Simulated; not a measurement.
Question: Name a neutral molecule of C, Cl, Si and H with zero-point energy (PBE0-D4/def2-TZVP) between 229 and 245 kJ/mol and HOMO energy (PBE/def2-TZVPP) between -5.85 and -5.55 eV (PBE0-D4/def2-TZVP geometry).

Answer: `C[C@H]1[SiH2][C@@H]1Cl` (233.9 kJ/mol, -5.74 eV). Other molecules can fit too; these were computed, each in one conformer that needn't be the lowest.

Wall-clock times of runs on this molecule (12 atoms): PBE0-D4/def2-TZVPP single point, 4.1 s; PBE0-D4/def2-TZVP vibrational analysis, 11 min. They ran on 4 threads (processor not recorded). The program was a development build.
